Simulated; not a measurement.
Species: C₂H₉OSi₂, charge 0, multiplicity 2. It need not be the lowest isomer of its formula. 
Geometry from a B3LYP-D3(BJ)/def2-TZVP optimisation:
SMILES: [CH2][SiH2]O[SiH2]C
```xyz
14

C      2.7245     0.8325     0.2622
Si     1.5882    -0.5895     0.0418
O      0.0474    -0.0382     0.0129
Si    -1.5480    -0.3890    -0.1437
C     -2.5288     1.1905    -0.0437
H      3.8018     0.7139     0.3106
H      2.3723     1.8536     0.3542
H      1.7514    -1.5646     1.1519
H      1.8886    -1.3061    -1.2256
H     -1.7749    -1.0611    -1.4476
H     -1.9518    -1.3215     0.9383
H     -2.2399     1.8794    -0.8398
H     -2.3677     1.6889     0.9141
H     -3.5973     0.9849    -0.1439
```
Charge 0, spin multiplicity 2.

Quantity: atomisation energy (electronic, to ground-state atoms), in kcal/mol. Valence correlation only, unless marked. Open shells are spin-unrestricted. Spin-orbit coupling is left out. No relativistic terms. The coupled-cluster limit lacks core correlation, which all-electron functionals hold. CBS marks a two-point X^-3 extrapolation of the correlation energy; Hartree-Fock from the larger set.

```json
[
 {"level": "HF/6-31G*", "program": "unnamed code", "atomisation energy (kcal/mol)": "901.7", "minus last row": "-301.9"},
 {"level": "BLYP/def2-TZVPD", "program": "unnamed code", "atomisation energy (kcal/mol)": "1175.0", "minus last row": "-28.6"},
 {"level": "revPBE/def2-TZVPD", "program": "unnamed code", "atomisation energy (kcal/mol)": "1158.8", "minus last row": "-44.8"},
 {"level": "r2SCAN-D3(BJ)/def2-TZVPD", "program": "unnamed code + dftd3", "atomisation energy (kcal/mol)": "1204.2", "minus last row": "0.6"},
 {"level": "PBE0/def2-TZVP", "program": "unnamed code", "atomisation energy (kcal/mol)": "1187.0", "minus last row": "-16.6"},
 {"level": "BHLYP-D4/def2-TZVPD", "program": "unnamed code + dftd4", "atomisation energy (kcal/mol)": "1181.6", "minus last row": "-22.0"},
 {"level": "CAM-B3LYP-D4/def2-TZVPD", "program": "unnamed code + dftd4", "atomisation energy (kcal/mol)": "1206.9", "minus last row": "3.3"},
 {"level": "wB97M-V/def2-TZVPD", "program": "unnamed code", "atomisation energy (kcal/mol)": "1201.1", "minus last row": "-2.5"},
 {"level": "wB97X-V/def2-TZVPD", "program": "unnamed code", "atomisation energy (kcal/mol)": "1204.4", "minus last row": "0.8"},
 {"level": "B2GP-PLYP-D4/def2-TZVPD", "program": "unnamed code + dftd4", "atomisation energy (kcal/mol)": "1185.3", "minus last row": "-18.3"},
 {"level": "B2PLYP-D4/def2-TZVPD", "program": "unnamed code + dftd4", "atomisation energy (kcal/mol)": "1188.1", "minus last row": "-15.5"},
 {"level": "MP2/STO-3G", "program": "unnamed code", "atomisation energy (kcal/mol)": "1221.5", "minus last row": "17.9"},
 {"level": "CCSD/6-31G*", "program": "unnamed code", "atomisation energy (kcal/mol)": "1066.3", "minus last row": "-137.3"},
 {"level": "CCSD(T) with core electrons (1s frozen past Ne)/cc-pwCVTZ", "program": "unnamed code", "atomisation energy (kcal/mol)": "1176.9", "minus last row": "-26.7"},
 {"level": "CCSD(T)/CBS(cc-pV(T+d)Z,cc-pV(Q+d)Z)", "program": "unnamed code", "atomisation energy (kcal/mol)": "1203.6", "minus last row": "0.0"}
]
```
